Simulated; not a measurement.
A set of 12 reactions (group exchange), with CCSD(T)/CBS values in kJ/mol:

| reaction | ΔE |
| --- | --- |
| `[TeH]B1CS1` + `FCS` → `FC(S)[TeH]` + `B1CS1` | 109.0 |
| `CC[O][InH][CH3]` + `FCBr` → `[CH3][InH][Br]` + `CCOCF` | -135.1 |
| `[CH3][Al]([CH3])[CH2]F` + `N#COCO` → `[CH3][Al]([CH3])[CH2]O` + `N#COCF` | 15.8 |
| `C[Si](Cl)(Cl)C#N` + `C#N` → `N#C[Si](Cl)(Cl)C#N` + CH₄ | -3.3 |
| `N[SiH](O)O` + `C#[C][GeH3]` → `O[SiH](O)C#[C][GeH3]` + NH₃ | 26.6 |
| `OB(O)Cl` + `c1cc[nH]c1` → `OB(O)c1ccc[nH]1` + HCl | 40.7 |
| `OC[SiH2][SiH3]` + `[SbH3]` → `OC[SiH2][SbH2]` + SiH₄ | -43.9 |
| `[AlH2][InH][Cl]` + `C/N=C(\N)O` → `[CH3][InH][Cl]` + `N/C(O)=[N]\[AlH2]` | -109.3 |
| `C[Se]B(C)F` + `C#C` → `C#CB(C)F` + `C[SeH]` | 24.3 |
| `BCCBO` + `CCl` → `OBCCCl` + `BC` | -24.8 |
| `N[SiH2]C(O)F` + `C1=CC1` → `OC(F)C1C=C1` + `N[SiH3]` | -6.6 |
| `BC([SiH3])[SiH2]Cl` + `C=[CH][AlH2]` → `B[C](=C)[AlH2]` + `[SiH3]C[SiH2]Cl` | 11.8 |

Program: an electronic-structure code. Geometries: PBE0-D4/def2-TZVP. ΔE: electronic, gas phase. CBS: MP2 limit from def2 TZ/QZ plus the TZ coupled-cluster correction, frozen cores. This one scheme is used for every species. Double bonds are as drawn, so ΔE can hold a change between cis and trans. DFT in def2-TZVPP. B3LYP here is the variant with VWN-RPA as its local correlation; programs differ in this. def2 core potentials past Kr. For Br, Ge, In, Sb, Se, Te outer-core shells are correlated without core-valence functions, which leaves a few kJ/mol of doubt a bond. Scalar relativity is left out up to krypton. Each species was taken in one conformer, which may not be the lowest.

(1) Give the mean, mean absolute and largest difference (level minus CCSD(T)/CBS, kJ/mol) for: r2SCAN-D4, PBE0-D4, B3LYP-D4, ωB97X-V, PBE, PBE0, B3LYP, HF/def2-TZVPP, SCS-MP2/def2-TZVPP, CCSD/def2-TZVPP, CCSD(T)/def2-TZVPP, HF/def2-QZVPP, SCS-MP2/def2-QZVPP, CCSD/CBS(def2). (An estimate is asked.)

The largest T1 diagnostic in the set is 0.016, for `B1CS1` (customary mark 0.02).

CCSD(T)/CBS is a level of theory with its own doubt, and the functionals carry their triple-zeta basis error, so these figures describe this set and don't rank the functionals.

Answers

(1) The program gave:
```json
{"level": "r2SCAN-D4", "mean": "0.3", "mean absolute": "3.2", "largest": "8.0"}
{"level": "PBE0-D4", "mean": "1.4", "mean absolute": "4.2", "largest": "12.1"}
{"level": "B3LYP-D4", "mean": "-0.6", "mean absolute": "3.1", "largest": "-7.7"}
{"level": "ωB97X-V", "mean": "0.4", "mean absolute": "3.2", "largest": "8.8"}
{"level": "PBE", "mean": "2.6", "mean absolute": "5.4", "largest": "13.4"}
{"level": "PBE0", "mean": "1.5", "mean absolute": "5.4", "largest": "-12.4"}
{"level": "B3LYP", "mean": "-0.6", "mean absolute": "5.3", "largest": "-14.2"}
{"level": "HF/def2-TZVPP", "mean": "-4.0", "mean absolute": "11.2", "largest": "-43.1"}
{"level": "SCS-MP2/def2-TZVPP", "mean": "-2.1", "mean absolute": "3.0", "largest": "-7.4"}
{"level": "CCSD/def2-TZVPP", "mean": "-0.4", "mean absolute": "3.0", "largest": "7.9"}
{"level": "CCSD(T)/def2-TZVPP", "mean": "-0.3", "mean absolute": "2.0", "largest": "6.5"}
{"level": "HF/def2-QZVPP", "mean": "-4.1", "mean absolute": "11.1", "largest": "-41.5"}
{"level": "SCS-MP2/def2-QZVPP", "mean": "-2.0", "mean absolute": "2.7", "largest": "-7.0"}
{"level": "CCSD/CBS(def2)", "mean": "-0.1", "mean absolute": "1.8", "largest": "-6.3"}
```

Wall times of runs on species here (2 to 14 atoms): PBE0-D4/def2-TZVPP single point (48 runs), 0.2 to 10 s each on 2 to 4 threads, plus one NVIDIA H100 GPU for 3 of the runs; r2SCAN-D4/def2-TZVPP single point (48 runs), 0.5 to 17 s each on 2 to 4 threads, plus one NVIDIA H100 GPU for 3 of the runs; wB97X-V/def2-TZVPP single point (48 runs), 0.6 to 28 s each on 2 to 4 threads, plus one NVIDIA H100 GPU for 3 of the runs; MP2/def2-QZVPP single point (34 runs), 2.9 to 51 s each on 2 to 4 threads, plus one NVIDIA H100 GPU for 4 of the runs; PBE0-D4/def2-TZVP relaxation (48 runs), 0.65 s to 2.7 min each on 2 to 4 threads, plus one NVIDIA H100 GPU for 4 of the runs; PBE0-D4/def2-TZVP vibrational analysis (37 runs), 1.5 s to 5.4 min each on 2 to 4 threads, plus one NVIDIA H100 GPU for 2 of the runs. They ran on various AMD EPYC, Arm Neoverse and Intel Xeon processors (where recorded). Some hosts and some GPUs were shared, so the times are rough. The program was a development build.
